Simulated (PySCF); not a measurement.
Species: C7H11OP.
SMILES with atom numbers: `[CH3:1][CH2:2][CH2:3][PH:4][c:5]1[cH:6][cH:7][cH:8][o:9]1`

Structure used (PBE0-D3(BJ)/def2-SVP), in Å, numbered top down from 1:
```
atom  x, y, z in Å
C1    -3.6636    1.1015   -0.5857
C2    -2.9622   -0.2318   -0.3718
C3    -1.4612   -0.2004   -0.6469
P4    -0.5209    0.9121    0.5292
C5     1.1856    0.5125    0.0510
C6     2.1327   -0.3668    0.5080
C7     3.3100   -0.1365   -0.2665
C8     2.9894    0.8609   -1.1392
O9     1.7190    1.2614   -0.9510
H10   -4.7433    1.0211   -0.3890
H11   -3.2588    1.8839    0.0752
H12   -3.5371    1.4523   -1.6226
H13   -3.4165   -0.9947   -1.0268
H14   -3.1389   -0.5862    0.6596
H15   -1.2669    0.1994   -1.6573
H16   -1.0296   -1.2125   -0.6153
H17   -0.5263    0.0328    1.6540
H18    1.9970   -1.0947    1.3051
H19    4.2676   -0.6465   -0.1869
H20    3.5424    1.3708   -1.9240
```

Probes without a nucleus sit at each ring's centroid and 1 Å off its mean plane on both sides; NICS is minus the shielding there, NICSzz its component along the normal. Level: GIAO KT3/pcSseg-1 (PySCF, non-relativistic, gas phase) on the PBE0-D3(BJ)/def2-SVP geometry, one conformer.

Ring bond lengths (Å): C5–C6 1.371, C6–C7 1.428, C7–C8 1.363, C8–O9 1.345, O9–C5 1.360.

Task: What do the NICS probes read (ppm)?

Result: 
```csv
ring,type,NICS(0),"NICS(1), two faces","NICS(1)zz, two faces",rms pucker (Å),"centre to ring atoms, mean (Å)"
C5–C6–C7–C8–O9,5-membered ring with O; formal bonds all aromatic,-12.5,-10.3 / -10.3,-25.9 / -26.6,0.00,1.17
```

Task: What do they say, and how far can they be read as aromaticity?

Result: 
- C5–C6–C7–C8–O9: mean NICS(1)zz -26.2 ppm, shielded, aromatic by this magnetic criterion (flat ring, no four-coordinate atom).

Task: What does the geometric index give? Use HOMA with the parameters of Krygowski (1993).

Result: 
- C5–C6–C7–C8–O9: HOMA 0.39; the largest term is that of O9–C5, α(R − Ropt)² = 1.42.

Task: How do the values depend on the level or the medium?

Result: 
| level | NICS(0), C5–C6–C7–C8–O9 | mean NICS(1)zz, C5–C6–C7–C8–O9 |
| --- | --- | --- |
| KT3/pcSseg-1, gas | -12.5 | -26.2 |
| PBE0/pcSseg-1, gas | -12.0 | -26.5 |
| PBE0/pcSseg-1, IEF-PCM chloroform | -11.8 | -26.6 |

The geometry is the same throughout; the continuum's cavity takes Bondi-type radii × 1.2.

The run took 44 s on Arm Neoverse V2, one thread, no GPU (shared host), and the process peaked at 0.91 GiB of memory. This is the whole shielding run at KT3/pcSseg-1, SCF included.
